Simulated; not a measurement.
Values are calculated unless marked as measured or tabulated.
Species: Sn43+. Configuration: [He] 2s2 2p3.

Level of theory: non-relativistic Kohn-Sham, PBE, spin-polarised, spherical densities, point nucleus; open shells are filled with parallel spins first (spin-orbit coupling, left out, can overturn this in heavy ions); relativity is left out, which matters for an element this heavy (a radial shooting solver on a logarithmic mesh with Libxc functionals).

Energy parts (eV):
| part | energy |
|---|---|
| total | -104747.790 |
| kinetic | 104741.700 |
| electron-nucleus | -215150.515 |
| Hartree | 7333.669 |
| exchange-correlation | -1672.644 |

Orbitals (lengths in bohr, moments of r in powers of bohr; r(max) is where P^2 peaks):
| orbital | occ. | eigenvalue (eV) | r(max) | <r^2> |
|---|---|---|---|---|
| 1s up | 1 | -31419.71 | 0.02013 | 0.001232 |
| 1s down | 1 | -31386.37 | 0.02012 | 0.001229 |
| 2s up | 1 | -7128.777 | 0.1088 | 0.01853 |
| 2s down | 1 | -7072.910 | 0.1090 | 0.01867 |
| 2p up | 3 | -6962.921 | 0.08455 | 0.01368 |
| 2p down | 0 | -6894.146 | 0.08484 | 0.01381 |

The highest occupied level is 2p up at -6962.9 eV. Spin moment in Bohr magnetons: 3.

The calculation behind this took 0.08 s of wall time on one thread (processor not recorded).
